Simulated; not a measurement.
All-electron atom: Rb3+ in [Ar] 3d10 4s2 4p4.

Method: scalar-relativistic Kohn-Sham, PBE, spin-polarised, spherical densities, finite nucleus; open shells are filled with parallel spins first (spin-orbit coupling, left out, can overturn this in heavy ions); Fermi nuclear charge, rms radius 4.2036 fm; computed with a radial shooting solver on a logarithmic mesh with Libxc functionals.

Energy parts (eV):
| part | energy |
|---|---|
| total | -81050.950 |
| kinetic | 83011.355 |
| electron-nucleus | -194155.976 |
| Hartree | 32805.433 |
| exchange-correlation | -2711.763 |

Orbitals (lengths in bohr, moments of r in powers of bohr):
orbital  occ.  eigenvalue (eV)     <r^2>
1s up       1        -15069.99  0.002187
1s down     1        -15069.78  0.002187
2s up       1        -2044.173   0.03729
2s down     1        -2044.055   0.03728
2p up       3        -1816.316   0.02942
2p down     3        -1816.117   0.02942
3s up       1        -333.6142    0.2991
3s down     1        -333.3544    0.2989
3p up       3        -260.4978    0.3141
3p down     3        -260.2049    0.3136
3d up       5        -139.5633    0.3366
3d down     5        -139.2177    0.3346
4s up       1         -65.0337     2.186
4s down     1         -62.7362     2.192
4p up       3         -47.7253     2.797
4p down     1         -45.4462     2.846

The highest occupied level is 4p down at -45.446 eV. Summed over all electrons, <r^2> = 21.71 bohr^2, which gives a Langevin (diamagnetic) susceptibility term of -17.2 x 10^-6 cm^3/mol. For comparison, the ionisation energy in NIST's Atomic Spectra Database is 52.2 eV (semi-empirical). In exact Kohn-Sham theory the highest level is minus the ionisation energy, but local and semilocal functionals leave it too shallow, through self-interaction and a potential that decays too fast; potentials with the right tail come closer. The electron density at the nucleus is 5.581e+04 e/bohr^3 (large components only). The spin density at the nucleus is -0.8917 e/bohr^3 (1s -0.4349, 2s 0.1234, 3s 0.1404, 4s -0.7207). Spin moment in Bohr magnetons: 2.

The calculation behind this took 0.18 s of wall time on one thread (processor not recorded).
